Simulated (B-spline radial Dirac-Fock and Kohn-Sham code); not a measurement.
How the binding energies of Po¹²⁺ add up

System: Po¹²⁺ in the configuration [Xe] 4f14 5d4; nuclear rms radius 5.5628 fm (A = 209).

These are calculated numbers from a radial atomic solver; the model is relaxed Dirac-Fock hole states (ΔSCF) with Breit and QED corrections and a finite nucleus. No correlation. Energies are counted from the vacuum level.

All terms are in eV, carry their sign (relaxation lowers the binding energy) and add up to the binding energy; ⟨r⟩ is the mean radius of the orbital in the initial state.

```csv
subshell,−ε (Koopmans),relaxation,Breit,self-energy,vacuum polarisation,binding energy,⟨r⟩ (bohr)
K,93954.4,-90.43,-350.78,-238.39,52.55,93327.4,0.016
L1,17288.8,-51.80,-41.54,-36.75,7.70,17166.4,0.065
L2,16597.2,-56.95,-68.65,-1.75,0.62,16470.5,0.053
L3,14137.1,-52.44,-39.08,-3.15,-0.25,14042.2,0.062
M1,4431.9,-26.71,-7.90,-8.58,1.77,4390.4,0.168
M2,4120.9,-28.03,-13.44,-0.61,0.15,4078.9,0.159
M3,3561.1,-25.58,-7.09,-0.81,-0.07,3527.6,0.175
M4,3058.9,-28.84,-5.92,0.58,-0.08,3024.7,0.152
M5,2941.8,-28.00,-3.85,0.27,-0.08,2910.1,0.157
N1,1233.0,-8.95,-1.73,-2.19,0.45,1220.6,0.369
N2,1096.1,-8.97,-3.00,-0.12,0.04,1084.0,0.370
N3,955.2,-7.69,-1.38,-0.17,-0.02,945.9,0.403
N4,732.3,-7.80,-0.92,0.16,-0.02,723.8,0.406
N5,705.8,-7.41,-0.45,0.09,-0.02,698.0,0.417
N6,415.1,-7.64,0.05,0.13,-0.02,407.6,0.420
N7,408.9,-7.43,0.25,0.10,-0.02,401.8,0.426
O1,396.3,-1.32,-0.38,-0.51,0.11,394.2,0.793
O2,342.6,-1.24,-0.62,-0.02,0.01,340.7,0.830
O3,311.4,-0.98,-0.26,-0.03,-0.01,310.2,0.896
"O4,5",232.7,-0.68,-0.08,0.03,-0.01,232.0,1.024
```

For the deepest level, K (1s), the Breit terms make up -0.376 % of the binding energy, QED -0.199 % and orbital relaxation -0.097 %.

Going to the tabulated ground configuration of the next ion removes an electron from O4,5 (5d), computed at 232.0 eV. NIST lists 235 ± 3 eV as the ionisation energy of this species (theoretical), +2.99 eV from the computed value, within the stated uncertainty.
